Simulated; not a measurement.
Results of a calculation; reference values are marked as such.
Ts14+, configuration [Rn] 5f(5/2: 5, 7/2: 8) 6d(3/2: 4, 5/2: 0) (not the ground configuration). Code: a radial shooting solver on a logarithmic mesh with Libxc functionals. Model: Dirac Kohn-Sham, relativistic LDA (MacDonald-Vosko exchange, VWN5 correlation), spin-unpolarised, spherical densities, finite nucleus; Fermi nuclear charge, rms radius 6.13 fm (estimated from 0.836 A^(1/3) + 0.57 fm).

Normalised radial functions P(r) = r R(r) (large component), r in bohr:

```
   r/bohr * 5d5/2, o 6s1/2, + 6d3/2 (the largest magnitude, 1.58, reaches the edge; | marks zero, & curves that meet)
 0.001351                             &   o
 0.001802                             &   o
 0.002403                             &   o
 0.003205                             &   o
 0.004274                             &  o
 0.005701                             &  o
 0.007604                             &o
  0.01014                            o+*
  0.01342                          o  |&
   0.0179                        o    |+*
  0.02387                        o    | + *
  0.03184                         o   |   + *
  0.04246                             |o   +   *
  0.05664                             |     &     *
  0.07554                             |    + o   *
   0.1007                             |+o  *
   0.1333                      o* +   |
   0.1778              *    o +       |
   0.2371                *        +   |o
   0.3163                             |   *+       o
   0.4218                             |        o +          *
   0.5626                  o          |    +                     *
   0.7504     o             +         |                 *
    1.001          +o                 |      *
    1.324            +         o      |*
    1.766                     +      o*
    2.356                           + &
    3.142                             &
```

5d5/2: eigenvalue -586.18 eV, 2 radial nodes at r = 0.116, 0.300 bohr, <r> = 0.552 bohr, 90 % of the charge inside 0.791 bohr. 6s1/2: eigenvalue -428.78 eV, 5 radial nodes at r = 0.00909, 0.0411, 0.108, 0.234, 0.482 bohr, <r> = 0.808 bohr, 90 % of the charge inside 1.13 bohr. 6d3/2: eigenvalue -242.79 eV, 3 radial nodes at r = 0.108, 0.274, 0.621 bohr, <r> = 1.13 bohr, 90 % of the charge inside 1.58 bohr.

Run time: the run behind this took 0.27 s on one thread (processor not recorded).
